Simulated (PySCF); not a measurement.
Substituent chemical shifts

Parent skeleton `[CH2:1]=[CH:2][C:3](=[O:4])[CH2:5][CH2:6][SiH3:7]`; one hydrogen on atom 1 is replaced by X. Hydrogens on one atom are averaged.

[PySCF 2.14: shielding tensors at PBE0/pcSseg-1 (GIAO); structure optimised with GFN2-xTB; no solvent model; averaged over atoms made equivalent by symmetry, fast rotation or ring inversion; one computed conformer; non-relativistic]

Chemical shifts δ = σref − σ; ¹³C and ²⁹Si and ¹H against TMS; ¹⁷O against H2O, all at this level.

(1) Order these by the shift of H(C2), most shielded first.
A. X = CHCl2
B. X = CONH2
C. X = Cl
D. X = CH3
E. X = OSiH3
F. X = CN

(2) Order these by the shift of C2, most shielded first.
A. X = cPr
B. X = CONH2
C. X = OSiH3
D. X = CN
E. X = CH=NH
F. X = CHCl2

(3) Order these by the shift of C1, most shielded first.
A. X = OSiH3
B. X = CN
C. X = SOCH3
D. X = CONH2
E. X = CH=NH
F. X = CHCl2

Answers

(1) E (5.93 ppm), A (6.12 ppm), D (6.36 ppm), C (6.52 ppm), F (6.93 ppm), B (7.35 ppm).

(2) C (116.5 ppm), F (128.3 ppm), A (130.6 ppm), E (139.4 ppm), B (143.4 ppm), D (150.3 ppm).

(3) B (119.4 ppm), D (140.9 ppm), E (143.8 ppm), F (153.0 ppm), A (167.0 ppm), C (194.1 ppm).

Unscaled 17O shifts of doubly bonded oxygen tend to come out too high, by tens of ppm or more. Experimental scales use liquid or dissolved standards, which lie at an offset from isolated H2O (liquid H2O: subtract about 36 ppm).

Time and hardware: 9 timed runs behind this (PBE0/pcSseg-1 NMR shielding; inputs of 17 to 24 atoms) needed 34 s to 1.9 min of wall time each (median 63 s), on one thread of Arm Neoverse N1 or Arm Neoverse V2. The hosts were shared with other jobs.
